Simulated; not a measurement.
**Molecular dynamics of ZnH8Cl2O4**

The input (input.yaml):

```yaml
crystal:
  lattice:
    - [5.708267, 0.0, 0.0]
    - [0.0, 5.708267, 0.0]
    - [0.0, 0.0, 5.708267]
  atoms:
    - { symbol: O, position: [0.72683509, 0.64598464, 0.69342098] }
    - { symbol: H, position: [0.57927939, 0.70644081, 0.75730005] }
    - { symbol: H, position: [0.69166754, 0.5619614, 0.54569392] }
    - { symbol: O, position: [-0.13634642, 0.18967554, 0.80390937] }
    - { symbol: H, position: [-0.25827053, 0.23973409, 0.91226862] }
    - { symbol: H, position: [-0.02151208, 0.31493477, 0.80339378] }
    - { symbol: O, position: [0.13679002, 0.74560549, 0.44132363] }
    - { symbol: H, position: [0.04722309, 0.78366342, 0.3005832] }
    - { symbol: H, position: [0.27095554, 0.6488175, 0.39895067] }
    - { symbol: O, position: [0.81159328, 0.82430746, 0.12981998] }
    - { symbol: H, position: [0.69502298, 0.94701426, 0.1685098] }
    - { symbol: H, position: [0.723508, 0.6757556, 0.15771899] }
    - { symbol: Zn, position: [0.98950529, 0.86055687, 0.75520335] }
    - { symbol: Cl, position: [0.55336592, 0.38681961, 0.27020952] }
    - { symbol: Cl, position: [0.33810938, -0.08057307, 0.91263095] }
basis:
  ecutwfc: 500.0
kpoints:
  mp_grid: { grid: [1, 1, 1] }
hamiltonian:
  xc: r2scan
  dispersion: d3bj
scf:
  occupations: { method: fermi_dirac, width: 0.02 }
  lower_state_search: "off"
md:
  timestep: 0.5
  n_steps: 70
  ensemble: nvt_langevin
  temperature: 1500.0
  initial_velocities: maxwell_boltzmann
  seed: 433612
  friction: 0.02
```

Command:

```bash
$ dft run input.yaml --threads 1 --pin off --max-ram 3072MiB --backend cpu --events-out ev --progress --plain --runs-dir out
```

It starts from a partly relaxed structure (largest force component 0.81 eV/Å).

Output, in part (step lines):

```
md step     0: t =     0.00 fs  T =  1400.0 K  F+E_penalty+E_count = -7899.95625147 eV  E_kin = 2.714460 eV  (9 SCF iters)
[... lines left out ...]
```

The steps, from the saved trajectory:

```csv
time (fs),T (K),potential energy less start (eV)
0.0,1400,0.000
1.0,1462,0.173
2.0,1115,0.559
3.0,1135,0.729
4.0,1245,0.741
5.0,1202,0.881
6.0,1124,1.075
7.0,1032,1.102
8.0,1144,1.115
9.0,1268,1.096
10.0,1318,1.137
11.0,1145,1.349
12.0,1067,1.301
13.0,1055,1.103
14.0,1128,1.180
15.0,1096,1.276
16.0,1131,1.222
17.0,1191,1.112
18.0,1230,0.965
19.0,1235,0.962
20.0,1170,1.167
21.0,1014,1.325
22.0,1162,1.158
23.0,1232,1.060
24.0,1150,1.124
25.0,930,1.200
26.0,1016,1.179
27.0,975,1.211
28.0,1001,1.191
29.0,1012,1.268
30.0,933,1.491
31.0,907,1.485
32.0,1002,1.418
33.0,1121,1.357
34.0,1148,1.240
35.0,1107,1.173
```

All steps were run. The mean temperature of the second half is 28 % below the set value. A run of 0.035 ps of so small a system gives no equilibrium averages. Limits of this set-up: coarse k mesh.

Mean squared displacements from the first frame to the last, about the centre of mass: O 0.17 Å², H 0.59 Å², Zn 0.01 Å², Cl 0.04 Å².

Last frame:

```xyz
15
Lattice="5.7083 0.0000 0.0000 0.0000 5.7083 0.0000 0.0000 0.0000 5.7083" Properties=species:S:1:pos:R:3
O 3.784 4.190 3.890
H 2.958 4.669 4.002
H 3.647 3.500 3.277
O -0.565 1.352 4.367
H -1.180 1.363 5.154
H -1.123 1.392 3.560
O 0.963 3.999 2.578
H 0.698 4.205 1.712
H 1.621 3.381 2.576
O 4.755 4.746 0.744
H 4.717 5.729 1.087
H 3.786 4.514 0.753
Zn 5.603 4.894 4.205
Cl 2.918 2.182 1.708
Cl 1.726 -0.446 5.219
```

Run time: 12 min on 1 thread of Intel(R) Xeon(R) Platinum 8488C (Sapphire Rapids), with other jobs on the host, peak memory 0.86 GiB.
